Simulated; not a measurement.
Reactions of BH$_{4}$NSe (`NB[SeH]`).

Gas-phase electronic energies from the program, PBE0-D4/def2-TZVP geometries. CCSD(T)/CBS is the MP2 limit (def2-TZVPP, def2-QZVPP) plus CCSD(T) − MP2 in def2-TZVPP, frozen cores. This one scheme is used for every species. Functionals use def2-TZVPP. B3LYP here is the variant with VWN-RPA as its local correlation; programs differ in this. Elements past krypton have def2 core potentials. For Ge, Se, Sn outer-core shells are correlated without core-valence functions, which leaves a few kJ/mol of doubt a bond. Scalar relativity is left out up to krypton. One conformer a species, not always the lowest.

```csv
reaction,CCSD(T)/CBS(def2) (kJ/mol)
`NB[SeH]` + `[SiH3][SeH]` → `NB[Se][SiH3]` + H₂Se,0
`NB[SeH]` + `C#CC=C` → `C=CB[SeH]` + `C#CN`,?
`NB[SeH]` + `[Cl][GeH3]` → `[Cl][GeH2][SeH]` + `BN`,5
`NB[SeH]` + `FBC[SiH3]` → `NBBF` + `[SiH3]C[SeH]`,?
`NB[SeH]` + `SC1O[SiH2]1` → `[SeH]C1O[SiH2]1` + `NBS`,-2
`NB[SeH]` + `F[SiH3]` → `F[SiH2][SeH]` + `BN`,-7
`NB[SeH]` + `[OH][Ge]([F])([F])[F]` → `[F][Ge]([F])([F])[SeH]` + `NBO`,-74
`NB[SeH]` + `C=C(S)CF` → `C=C(S)C[SeH]` + `NBF`,?
`NB[SeH]` + `[CH3][AlH][SiH2][SnH3]` → `[CH3][AlH][SiH2][SeH]` + `N[BH][SnH3]`,40
`NB[SeH]` + `SB(S)Cl` → `ClB[SeH]` + `NB(S)S`,14
```

(1) Fill in the missing values. (Best estimate.)

Largest T1 diagnostic: 0.015, for `NBBF`.

Answers

(1) The calculation gave: `NB[SeH]` + `C#CC=C` → `C=CB[SeH]` + `C#CN`: +144.8 kJ/mol; `NB[SeH]` + `FBC[SiH3]` → `NBBF` + `[SiH3]C[SeH]`: +163.7 kJ/mol; `NB[SeH]` + `C=C(S)CF` → `C=C(S)C[SeH]` + `NBF`: -117.8 kJ/mol.

Wall-clock times of runs on species here (3 to 13 atoms): PBE0-D4/def2-TZVPP single point (30 runs), 0.45 to 4.8 s each; MP2/def2-QZVPP single point (22 runs), 6 to 46 s each; PBE0-D4/def2-TZVP relaxation (30 runs), 2.8 s to 3.3 min each; PBE0-D4/def2-TZVP vibrational analysis (25 runs), 4.5 s to 2.8 min each. They ran on 2 to 4 threads of various AMD EPYC, Arm Neoverse and Intel Xeon processors (where recorded). Some hosts were shared, and the program was a development build.
